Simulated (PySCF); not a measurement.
Compound: C5H4N2O.
Numbering: `[CH3:1][C@H:2]1[O:3][C:4]1([C:5]#[N:6])[C:7]#[N:8]`

Structure used (GFN2-xTB), in Å, numbered top down from 1:
```xyz
12
C5H4N2O angstrom
C     -1.5891    0.2749    0.4168
C     -0.5107   -0.6236   -0.1191
O     -0.0470   -0.4271   -1.4151
C      0.8618   -0.1000   -0.3908
C      1.1560    1.2903   -0.1658
N      1.3911    2.3908    0.0289
C      1.9975   -0.9631   -0.1976
N      2.8905   -1.6525   -0.0203
H     -1.5429    0.3023    1.5035
H     -2.5617   -0.1096    0.1168
H     -1.4757    1.2840    0.0262
H     -0.5686   -1.6670    0.1905
```

NICS = −σ at a ghost point: NICS(0) at the centroid of the ring atoms, NICS(1) 1 Å to either side along the normal of their mean plane, zz for the tensor component along that normal. Level: GIAO PBE0/pcSseg-1 (PySCF, non-relativistic, gas phase) on the GFN2-xTB geometry, one conformer.

Ring bond lengths (Å), with Mayer bond orders in brackets: C2–O3 1.390 (0.92), O3–C4 1.408 (0.92), C4–C2 1.494 (0.91).

Task: What do the NICS probes read (ppm)?

Result: 
```csv
ring,type,NICS(0),"NICS(1), two faces","NICS(1)zz, two faces",rms pucker (Å),"centre to ring atoms, mean (Å)"
C2–O3–C4,3-membered ring with O; formal bonds all single,-48.6,-7.5 / -6.9,-20.4 / -22.1,0.00,0.83
```

Task: What can be read from them?

Result: 
- C2–O3–C4: mean NICS(1)zz -21.2 ppm, shielded. C2, C4 have four or more neighbours, and the NICS criterion for π rings isn't applied. NICS(0) lies 41 ppm below the mean NICS(1).

Task: What field does 9.4 T along the ring normal induce along that normal at the first NICS(1) probe listed for ring C2–O3–C4, 1 Å off the ring?

Result: NICSzz × B0 = -20.4 ppm × 9.4 T = -192 μT, against the applied field.

Task: Give the inner angles of the rings and the Hirshfeld charges of the ring atoms.

Result: 
- C2–O3–C4: C2 58.3° (+0.063 e), O3 64.5° (-0.115 e), C4 57.2° (+0.098 e); sum 180.0° against 180° for a flat convex ring.

Cost: the PBE0/pcSseg-1 NMR shielding run behind this (12 atoms in its input) took 14 s (wall time) on one thread (processor not recorded).
